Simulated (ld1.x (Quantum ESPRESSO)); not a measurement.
## Building the PAW potential for bromine (Wu–Cohen, scalar-relativistic).

The input file (ld1.x (Quantum ESPRESSO) 7.5):

```
&input
   title='Br', zed=35., rel=1, dft='WC', iswitch=3,
   config='[Ar] 3d10 4s2 4p5',
   nld=3, rlderiv=1.25, eminld=-19.0, emaxld=5.0, deld=0.04
 /
 &inputp
   pseudotype=3, lpaw=.true., tm=.true., lloc=-1, rcloc=1.05,
   nlcc=.true., new_core_ps=.true.,
   which_augfun='PSQ', rmatch_augfun=0.70,
   file_pseudopw='Br.UPF', file_wfcaegen='ae.wfc', file_wfcncgen='nc.wfc', file_beta='beta', file_chi='chi', file_wfcusgen='us.wfc'
 /
6
3S  1  0   2.00   0.00  0.80  0.95  0.0
4S  2  0   2.00   0.00  0.80  0.95  0.0
3P  2  1   6.00   0.00  1.10  1.15  0.0
4P  3  1   5.00   0.00  1.10  1.15  0.0
3D  3  2  10.00   0.00  0.95  1.00  0.0
3D  3  2   0.00  -2.05  0.95  1.00  0.0
 &test
   configts(1)='3s2 3p6 3d10 4s2 4p5'
 /
```

Command:

```bash
ld1.x < Br.in > Br.out
```

Resulting log (shortened: banner, matrices, multipoles, cross overlaps and the repeated all-electron block are left out):

```
Program LD1 v.7.5
     --------------------------- All-electron run ----------------------------

     Br
     scalar relativistic calculation

     atomic number is 35.00
     dft =WC   lsd =0 sic =0 latt =0  beta=0.20 tr2=1.0E-14
     Exchange-correlation= WC
                           (   1   4  11   4   0   0   0)
     mesh =1213 r(mesh) =  98.95369 a.u. xmin = -7.00 dx = 0.01250
     1 Ry =  13.60569312 eV, c = 137.03599908

     n l     nl                  e(Ry)          e(Ha)          e(eV)
     1 0     1S 1( 2.00)      -978.6565      -489.3282    -13315.2999
     2 0     2S 1( 2.00)      -127.3437       -63.6719     -1732.5999
     2 1     2P 1( 6.00)      -112.3549       -56.1775     -1528.6667
     3 0     3S 1( 2.00)       -17.4743        -8.7372      -237.7506
     3 1     3P 1( 6.00)       -12.7413        -6.3706      -173.3538
     3 2     3D 1(10.00)        -4.9037        -2.4519       -66.7183
     4 0     4S 1( 2.00)        -1.4814        -0.7407       -20.1549
     4 1     4P 1( 5.00)        -0.5774        -0.2887        -7.8554

     final scf error:  5.5E-15 reached in  40 iterations

     Etot =   -5211.780396 Ry,   -2605.890198 Ha,  -70909.884691 eV

     Ekin =    5324.475484 Ry,    2662.237742 Ha,   72443.179481 eV
     Encl =  -12568.777405 Ry,   -6284.388702 Ha, -171006.928303 eV
     Eh   =    2215.645628 Ry,    1107.822814 Ha,   30145.394481 eV
     Exc  =    -183.124103 Ry,     -91.562052 Ha,   -2491.530349 eV

     normalization and overlap integrals

     s(1S/1S) =  1.000000  <r> =   0.0428  <r2> =    0.0025  r(max) =   0.0279
     s(2S/2S) =  1.000000  <r> =   0.1896  <r2> =    0.0424  r(max) =   0.1584
     s(2P/2P) =  1.000000  <r> =   0.1655  <r2> =    0.0335  r(max) =   0.1280
     s(3S/3S) =  1.000000  <r> =   0.5517  <r2> =    0.3503  r(max) =   0.4817
     s(3P/3P) =  1.000000  <r> =   0.5643  <r2> =    0.3732  r(max) =   0.4817
     s(3D/3D) =  1.000000  <r> =   0.5907  <r2> =    0.4331  r(max) =   0.4305
     s(4S/4S) =  1.000000  <r> =   1.6729  <r2> =    3.2142  r(max) =   1.4115
     s(4P/4P) =  1.000000  <r> =   2.0994  <r2> =    5.2007  r(max) =   1.6606

     ------------------------ End of All-electron run ------------------------

     --------------------- Generating PAW atomic setup --------------------

      Generating local potential from pseudized AE potential:
      Matching radius rcloc =   1.0500

      Local pseudo, rcloc= 1.046 Estimated cut-off energy=    22.50 Ry

      Computing core charge for nlcc:

       r > 0.25 : true rho core
      Core charge pseudized with two Bessel functions
      Integrated core pseudo-charge :   8.02
      Wfc-us  3S rcutus= 0.946  Estimated cut-off energy=    61.39 Ry
      Wfc-us  4S rcutus= 0.946  Estimated cut-off energy=   126.52 Ry
      Wfc-us  3P rcutus= 1.156  Estimated cut-off energy=    65.84 Ry
      Wfc-us  4P rcutus= 1.156  Estimated cut-off energy=    51.06 Ry
      Wfc-us  3D rcutus= 0.995  Estimated cut-off energy=   120.25 Ry
      Wfc-us  3D rcutus= 0.995  Estimated cut-off energy=   189.00 Ry

     Required augmentation: PSQ   radius:    0.700000

     Q pseudized with Bessel functions
     Expected ecutrho=     853.9440 due to l1=  2   l2=  2

     Estimated PAW energy = -946.364895 Ryd

     ------------------- End of pseudopotential generation -------------------

     Computing logarithmic derivative in   1.25348
     Computing logarithmic derivative in   1.25348
     Computing the partial wave expansion
     R is outside the sphere for l=    0 j= 0.00
     R is outside the sphere for l=    0 j= 0.00
     R is outside the sphere for l=    1 j= 0.00
     R is outside the sphere for l=    1 j= 0.00
     R is outside the sphere for l=    2 j= 0.00
     R is outside the sphere for l=    2 j= 0.00

     ---------------------- Testing the pseudopotential ----------------------

     Br
     scalar relativistic calculation

     atomic number is 35.00   valence charge is 25.00
     dft = SLA  PW   WCX  PBC   lsd =0 sic =0 latt =0  beta=0.20 tr2=1.0E-14
     mesh =1213 r(mesh) =  98.95369 xmin = -7.00 dx = 0.01250

     n l     nl             e AE (Ry)        e PS (Ry)    De AE-PS (Ry)
     1 0     3S   1( 2.00)      -17.47435      -17.47376       -0.00059
     2 1     3P   1( 6.00)      -12.74127      -12.74069       -0.00057
     3 2     3D   1(10.00)       -4.90370       -4.90316       -0.00054
     2 0     4S   1( 2.00)       -1.48136       -1.48129       -0.00007
     3 1     4P   1( 5.00)       -0.57736       -0.57732       -0.00004

     eps = 4.5E-15  iter =  9

     Etot =   -5211.780396 Ry,   -2605.890198 Ha,  -70909.884691 eV
     Etotps =  -946.364884 Ry,    -473.182442 Ha,  -12875.950189 eV

     Ekin =     909.739347 Ry,     454.869674 Ha,   12377.634383 eV
     Encl =   -2358.756973 Ry,   -1179.378486 Ha,  -32092.523522 eV
     Ehrt =     685.778641 Ry,     342.889320 Ha,    9330.493733 eV
     Ecxc =    -183.125899 Ry,     -91.562949 Ha,   -2491.554782 eV
     (Ecc =     -61.811195 Ry,     -30.905598 Ha,    -840.984151 eV)

     ---------------------- End of pseudopotential test ----------------------
```

The ghost test of this file was not conclusive. Its overlap operator is not positive definite in a basis up to 400 Ry (lowest eigenvalue s -0.13), so the file is unfit for use: the generalised eigenproblem breaks down once the basis is large enough, and its test numbers describe a broken file.

Generation and configuration tests took about 2.3 s on one core of a shared server CPU.

Transferability test of the new file with ld1.x, input:

```
&input
   title='Br', zed=35., rel=1, dft='WC', iswitch=2,
   config='[Ar] 3d10 4s2 4p5'
 /
 &test
   file_pseudo='Br.UPF', nconf=8,
   configts(1)='3s2 3p6 3d10 4s2 4p5',
   configts(2)='3s2 3p6 3d10 4s2 4p4',
   configts(3)='3s2 3p6 3d10 4s2 4p3',
   configts(4)='3s2 3p6 3d10 4s2 4p2',
   configts(5)='3s2 3p5 3d10 4s2 4p5',
   configts(6)='3s2 3p6 3d9 4s2 4p6',
   configts(7)='3s2 3p6 3d10 4s2 4p5.3',
   configts(8)='3s2 3p6 3d10 4s1 4p5'
 /
```

```bash
ld1.x < Br.test.in > Br.test.out
```

Pseudopotential blocks of its output, shortened (energy terms left out; the distinct warnings before each block abridged to one line each):

```
     ---------------------- Testing the pseudopotential ----------------------

     n l     nl             e AE (Ry)        e PS (Ry)    De AE-PS (Ry)
     1 0     3S   1( 2.00)      -17.47435      -17.47376       -0.00059
     2 1     3P   1( 6.00)      -12.74127      -12.74069       -0.00057
     3 2     3D   1(10.00)       -4.90370       -4.90316       -0.00054
     2 0     4S   1( 2.00)       -1.48136       -1.48129       -0.00007
     3 1     4P   1( 5.00)       -0.57736       -0.57732       -0.00004

     eps = 4.6E-15  iter =  9

     Etot =   -5211.780396 Ry,   -2605.890198 Ha,  -70909.884691 eV
     Etotps =  -946.364884 Ry,    -473.182442 Ha,  -12875.950189 eV

     ---------------------- End of pseudopotential test ----------------------

          Warning: n=3, l=2 expected 0 nodes, found 1
     ---------------------- Testing the pseudopotential ----------------------

     n l     nl             e AE (Ry)        e PS (Ry)    De AE-PS (Ry)
     1 0     3S   1( 2.00)      -18.29992      -18.30006        0.00014
     2 1     3P   1( 6.00)      -13.56665      -13.56680        0.00015
     3 2     3D   1(10.00)       -5.72788       -5.72799        0.00011
     2 0     4S   1( 2.00)       -2.23734       -2.23747        0.00013
     3 1     4P   1( 4.00)       -1.28547       -1.28548        0.00001

     eps = 5.9E-15  iter = 14

     Etot =   -5210.857175 Ry,   -2605.428588 Ha,  -70897.323635 eV
     Etotps =  -945.441505 Ry,    -472.720752 Ha,  -12863.386980 eV
     dEtot_ae =       0.923221 Ry
     dEtot_ps =       0.923379 Ry,   Delta E=      -0.000158 Ry

     ---------------------- End of pseudopotential test ----------------------

          ---------------------- Testing the pseudopotential ----------------------

     n l     nl             e AE (Ry)        e PS (Ry)    De AE-PS (Ry)
     1 0     3S   1( 2.00)      -19.24953      -19.25058        0.00105
     2 1     3P   1( 6.00)      -14.51585      -14.51689        0.00104
     3 2     3D   1(10.00)       -6.67478       -6.67567        0.00088
     2 0     4S   1( 2.00)       -3.08074       -3.08118        0.00044
     3 1     4P   1( 3.00)       -2.07820       -2.07827        0.00007

     eps = 4.3E-15  iter = 14

     Etot =   -5209.181838 Ry,   -2604.590919 Ha,  -70874.529504 eV
     Etotps =  -943.765829 Ry,    -471.882914 Ha,  -12840.588249 eV
     dEtot_ae =       2.598558 Ry
     dEtot_ps =       2.599055 Ry,   Delta E=      -0.000496 Ry

     ---------------------- End of pseudopotential test ----------------------

          ---------------------- Testing the pseudopotential ----------------------

     n l     nl             e AE (Ry)        e PS (Ry)    De AE-PS (Ry)
     1 0     3S   1( 2.00)      -20.30381      -20.30564        0.00183
     2 1     3P   1( 6.00)      -15.56943      -15.57124        0.00181
     3 2     3D   1(10.00)       -7.72484       -7.72634        0.00150
     2 0     4S   1( 2.00)       -3.99281       -3.99358        0.00078
     3 1     4P   1( 2.00)       -2.93833       -2.93833        0.00001

     eps = 7.3E-16  iter = 13

     Etot =   -5206.679041 Ry,   -2603.339521 Ha,  -70840.477223 eV
     Etotps =  -941.262540 Ry,    -470.631270 Ha,  -12806.529267 eV
     dEtot_ae =       5.101355 Ry
     dEtot_ps =       5.102344 Ry,   Delta E=      -0.000989 Ry

     ---------------------- End of pseudopotential test ----------------------
```

The test run then stopped with an error in new_paw_hamiltonian: “negative rho”.
